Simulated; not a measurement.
The numbers below are computed, except where a source is named.
Ac4+, configuration [Hg] 6p5.

Code: a radial shooting solver on a logarithmic mesh with Libxc functionals. Model: scalar-relativistic Kohn-Sham, r2SCAN, spin-unpolarised, spherical densities, finite nucleus; meta-GGA in the generalised Kohn-Sham scheme; Fermi nuclear charge, rms radius 5.6697 fm.

Energy parts (eV):
| part | energy |
|---|---|
| total | -699103.12 |
| kinetic | 810733.14 |
| electron-nucleus | -1756866.88 |
| Hartree | 259116.52 |
| exchange-correlation | -12085.91 |

Orbitals (lengths in bohr, moments of r in powers of bohr; <r^-3> diverges for s and p1/2):
| orbital | occ. | eigenvalue (eV) | <r^4> | <r^2> | <r^-3> |
|---|---|---|---|---|---|
| 1s | 2 | -107149.3 | 2.336e-07 | 0.0002873 | - |
| 2s | 2 | -19845.31 | 0.00003249 | 0.004310 | - |
| 2p | 6 | -16676.59 | 0.00002868 | 0.003792 | 41320 |
| 3s | 2 | -4989.587 | 0.001147 | 0.02757 | - |
| 3p | 6 | -4098.728 | 0.001339 | 0.02924 | 9917 |
| 3d | 10 | -3282.402 | 0.001034 | 0.02433 | 1131 |
| 4s | 2 | -1274.684 | 0.02366 | 0.1286 | - |
| 4p | 6 | -982.1640 | 0.03239 | 0.1488 | 2555 |
| 4d | 10 | -672.0845 | 0.04151 | 0.1637 | 263.9 |
| 4f | 14 | -339.0656 | 0.05193 | 0.1688 | 57.59 |
| 5s | 2 | -301.8800 | 0.4612 | 0.5725 | - |
| 5p | 6 | -213.6918 | 0.7584 | 0.7266 | 567.2 |
| 5d | 10 | -116.5215 | 1.664 | 1.043 | 46.75 |
| 6s | 2 | -74.9906 | 10.83 | 2.770 | - |
| 6p | 5 | -52.9089 | 21.45 | 3.887 | 100.7 |

The highest occupied level is 6p at -52.909 eV. The density falls to 0.001 e/bohr^3 at r = 3.52 bohr. Summed over all electrons, <r^2> = 46.57 bohr^2, which gives a Langevin (diamagnetic) susceptibility term of -36.9 x 10^-6 cm^3/mol.

Timing: the calculation behind this took 0.2 s of wall time on one thread (processor not recorded).
